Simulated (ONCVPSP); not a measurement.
## neptunium, ONCV: configuration errors across variants

```json
{"Element": "Np (Z = 93)", "Generator": "ONCVPSP 4.0.1", "Type": "optimised norm-conserving Vanderbilt (ONCV)", "Functional": "PBEsol", "Relativity": "scalar-relativistic", "Frozen core": "[Xe] 4f14 5d10", "Valence charge": "15", "Reference configuration": "5f4 6s2 6p6 6d1 7s1 (charge +1)", "Partial waves": "6s+7s: rc 2.00 bohr, ncon 3, nbas 8, qcut 5.7 1/bohr, 2 projectors; 6p: rc 2.10 bohr, ncon 5, nbas 10, qcut 4.2 1/bohr, 1 projector; 6d: rc 4.00 bohr, ncon 4, nbas 8, qcut 4.3 1/bohr, 3 projectors, debl 3.4 Ha; 5f: rc 1.70 bohr, ncon 5, nbas 9, qcut 8.8 1/bohr, local", "Local potential": "the f channel", "Core correction": "Teter function, fcfact 1.75, rcfact 1.65"}
```

All-electron excitation energies from the reference (eV): (1) 5f4 6s2 6p6 6d1 7s2 -6.856; (2) 5f4 6s2 6p6 6d1 7s0 12.237; (3) 5f4 6s2 6p6 6d0 7s0 30.553; (4) 5f4 6s2 6p6 6d0 7s2 -1.441.

4 further variants failed, have other tests or another functional or relativity, and are left out.

A true bound ghost makes a file unfit for plane-wave use even where its test errors are small: the radial tests pick states by their node count and pass the ghost by.

Errors AE − PS in meV (a dash: test not solved or not reliable):

```csv
change,(1),(2),(3),(4),bound ghosts,GHOST(+) flags above zero
base,-3.5,-21,-19,-7.7,"s, p",d
"core correction Teter function, fcfact 7.6, rcfact 1.65",-4.6,-26,-58,-15,"s, p",d
"core correction polynomial model core, fcfact 0.5",-3.2,-20,-11,-5.7,"s, p",d
s: nbas 6,-3.5,-21,-20,-7.4,"s, p",d
"core correction Teter function, fcfact 1.75, rcfact 1.1",-3.2,-20,-10,-4.6,"s, p",d
"p: ncon 3, nbas 8",-3.5,-21,-20,-8.3,"s, p",d
f: rc 1.9,-3.6,-22,-19,-8.8,p,"s, d"
```

(1) Give the same row for: p: nproj 3.

## Answers

(1) -3.5, -21, -19, -6.9; bound ghosts: s; GHOST(+) flags above zero: p, d.

Run times: 8 timed runs behind this needed 7.7 to 9.2 s of wall time each (median 7.8 s), on one thread (processor not recorded).
